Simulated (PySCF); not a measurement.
**Si2Ge2H9Cl**

Si2Ge2H9Cl is a small molecule, neutral, singlet. The structure, one conformer, was relaxed in the gas phase by PBE0-D3(BJ)/def2-SVP. No frequency run checks that it is a minimum.

SMILES: [SiH3][Ge]([SiH3])([Cl])[GeH3]

Coordinates in Å:
```
Ge1    -0.011    0.102   -0.440
Si2    -2.299   -0.325    0.079
Si3     0.864    2.075    0.574
Ge4     1.424   -1.839   -0.177
Cl5     0.014    0.524   -2.601
H6     -2.764   -1.532   -0.667
H7     -3.125    0.858   -0.304
H8     -2.428   -0.569    1.549
H9      0.007    3.246    0.222
H10     2.258    2.302    0.091
H11     0.876    1.896    2.059
H12     0.898   -2.976   -1.069
H13     2.860   -1.475   -0.593
H14     1.421   -2.302    1.292
```

Shieldings: GIAO PBE0/pcSseg-1. Shifts are against computed references at the same level: H TMS (σ 31.27 ppm), Si TMS (σ 352.0 ppm). Core levels by delta-SCF with SCAN, pcX-2 on the ionised atom and pcseg-1 elsewhere, spin-free X2C (2p3/2 is the spin-free 2p value less a third of a first-order spin-orbit splitting); from the vacuum level, for chosen atoms.

Task: Give the shieldings and core levels atom by atom.

Result: 
```tsv
atoms	bonded to	σ (ppm)	δ (ppm)	core level (eV)
Ge1	1 Cl + 1 Ge + 2 Si	1366.7	-	-
Si2	1 Ge + 3 H	440.1	-88.1	2p3/2 106.62
Si3	1 Ge + 3 H	439.9	-87.9	2p3/2 106.62
Ge4	1 Ge + 3 H	1625.0	-	-
Cl5	1 Ge	1043.3	-	2p3/2 204.94
H6 H7 H8	1 Si	27.32	3.95	-
H9 H10 H11	1 Si	27.32	3.95	-
H12 H13 H14	1 Ge	27.36	3.90	-
```

Values are those of this one static structure, with the three H of a rotating XH3 group averaged; atoms that internal rotation interchanges would show their mean in an NMR spectrum.

Task: By CAM-B3LYP/def2-SVPD (TDDFT singlets, Tamm-Dancoff triplets, ionisation by delta-SCF), where does absorption start, and what does vertical ionisation take?

Result: The lowest singlet lies at 5.48 eV (f 0.001), the strongest of the first 6 at 6.56 eV (f 0.311), the lowest triplet at 5.02 eV; vertical ionisation takes 9.50 eV.

Shieldings and excitations lack spin-orbit coupling, which matters at and next to atoms heavier than Zn.

Cost: 3 timed runs behind this (inputs of 14 atoms) needed 32 s to 3.4 min of wall time each, on one thread of Arm Neoverse V1. Of these: PBE0/pcSseg-1 NMR shielding, 52 s; TDDFT CAM-B3LYP/def2-SVPD, 3.4 min. Each time covers all that its run computed. The hosts were shared, so the times are rough.
